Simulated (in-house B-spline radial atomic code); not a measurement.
## How G0W0 and RPA depend on the start: Og³⁺

Configuration [Rn] 5f14 6d10 7s2 7p3, highest spin. Computed with a B-spline radial code for spherical atoms: all electrons, scalar-relativistic (spin-free one-electron X2C), finite nucleus, each spin shell either full or empty, empty states to l = 9 with an (l + 1/2)⁻⁴ tail; G0W0 by contour deformation at full frequency.

The configuration is carried over from the isoelectronic series.

Without the two-electron picture change, the correlation of inner shells comes somewhat too large for so heavy an element.

Spin-orbit coupling, left out, splits p levels strongly here.

```csv
start,mean-field 7p up (eV),G0W0 (eV),QP weight,RPA correlation (Eh)
Hartree-Fock,-37.81,-38.58,0.971,-10.912
LDA VWN5,-33.35,-38.37,0.941,-11.513
PBE,-33.19,-38.35,0.940,-11.508
PBE0,-34.55,-38.40,0.953,-11.348
r2SCAN,-33.69,-38.44,0.949,-11.397
HSE06,-34.09,-38.40,0.950,-11.359
B3LYP (VWN-RPA),-34.15,-38.43,0.951,-11.381
SCAN,-33.94,-38.44,0.950,-11.429
TPSS,-33.19,-38.38,0.942,-11.487
BHandHLYP,-35.59,-38.48,0.961,-11.197
CAM-B3LYP,-35.77,-38.49,0.961,-11.324
LC-wPBE,-37.31,-38.49,0.966,-11.344
wB97X,-36.54,-38.44,0.965,-11.303
PBEsol,-33.25,-38.35,0.941,-11.51
BLYP,-32.88,?,?,?
r2SCAN0,-34.93,?,?,?
LDA exchange-only,-32.33,-38.44,0.936,-11.51
```

**Question.** What G0W0 level, weight and RPA correlation energy follow from the r2SCAN0 start?

**Answer.** G0W0 level -38.46 eV, weight 0.957, RPA correlation -11.271 hartree.

**Question.** What G0W0 level, weight and RPA correlation energy follow from the BLYP start?

**Answer.** G0W0 level -38.38 eV, weight 0.939, RPA correlation -11.509 hartree.

**Question.** How much of the dependence on the start does G0W0 remove?

**Answer.** The mean-field levels span 5.47 eV and the G0W0 levels 0.229 eV.

Cost: 13 timed runs behind this needed 15 to 28 s of wall time each (median 19 s), on one thread (processor not recorded).
